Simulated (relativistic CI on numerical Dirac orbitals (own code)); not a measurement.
Radial Dirac CI calculation of Co XVII.

Command:

```sh
python run_levels.py task.json out
```

Input:

```
atom Co  Z=27  charge=16  electrons=11
nucleus A=59  rms_radius_fm=4.9238
hamiltonian dirac-coulomb  breit=on  qed=on  c_scale=1
orbitals kli  potential=per-configuration
slater_scale 1
correlation none
mixing on
grid step=0.0125 r_max=6.2
scf mixing=0.4 start=green max_iterations=20 tolerance=2e-08 node_fill=0.05
configurations
  [Ne] 3s
  [Ne] 3p
end
```

Output:

```
SCF 1: [Ne] 3s
 iter      energy (Ha)   residual   last orbital (Ha)
    1     -1254.668271   2.86e+00    -26.58317
    2     -1263.174281   1.63e+00    -23.58279
    3     -1267.210907   7.26e-02    -20.16350
    4     -1267.220980   4.52e-02    -20.13967
    5     -1267.225043   6.28e-04    -20.05390
    6     -1267.225037   6.73e-05    -20.05450
    7     -1267.225036   7.26e-06    -20.05445
    8     -1267.225036   1.42e-07    -20.05444
    9     -1267.225036   6.97e-09    -20.05444
SCF 2: [Ne] 3p
 iter      energy (Ha)   residual   last orbital (Ha)
    1     -1252.822995   2.89e+00    -25.84130
    2     -1261.646665   1.64e+00    -22.44616
    3     -1265.783346   7.43e-02    -18.70110
    4     -1265.796585   4.71e-02    -18.69073
    5     -1265.800253   4.24e-04    -18.59282
    6     -1265.800256   1.03e-04    -18.59323
    7     -1265.800256   8.07e-06    -18.59322
    8     -1265.800256   1.96e-07    -18.59321
    9     -1265.800256   1.49e-08    -18.59321
orbital energies (Ha): 1s -300.1322  2s -53.3626  2p1/2 -49.1684  2p3/2 -48.6058  3s -20.0544
configuration averages (Ha): Dirac-Coulomb, Breit, QED
  3s                           -1267.225036    0.499636    0.355957
  3p                           -1265.800256    0.500608    0.352245
levels: no., configuration, term, J, E (cm-1), weight
   1 3s                     2S   1/2              0.0  1.00
   2 3p                     2P*  1/2         295230.3  1.00
   3 3p                     2P*  3/2         320533.0  1.00
lowest total energy -1266.369443 Ha
end: converged
```

Against the reference input this run has: nuclear radius 4.9238 fm, iteration limit 20. The reference run ends at -1266.372747 Ha with Breit and QED terms. With a changed speed of light or nuclear radius the levels are not those of the real ion, and the QED model is not rescaled.
